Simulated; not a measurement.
Question: Successive ionisation energies (eV) of one element, from differences of total energies of ions in their ground configurations, starting at charge 22: 625.39, 654.44, 683.47, 720.12, 750.14, 780.11, 863.25, 897.08, 1174.9, 1235.4, 1296.8, 1359.3, 1422.7, 1487.0, 1552.2, 1634.7, 1702.9, 1771.9, 1841.9, 1912.8, 1984.5, 2057.0. All-electron calculation, non-relativistic Kohn-Sham, PBE, spin-polarised, spherical densities, point nucleus; open shells are filled with parallel spins first (spin-orbit coupling, left out, can overturn this in heavy ions); relativity is left out, which matters for an element this heavy. Program: a radial shooting solver on a logarithmic mesh with Libxc functionals. Which element is it?

Answer: Thorium (Z = 90). The first species listed is Th22+ in [Xe] 4f14, the last Th43+ in [Kr] 4d10 4f1.

Time and hardware: 23 timed runs behind this took 0.13 to 0.2 s of wall time each (median 0.15 s), on one thread (processor not recorded).
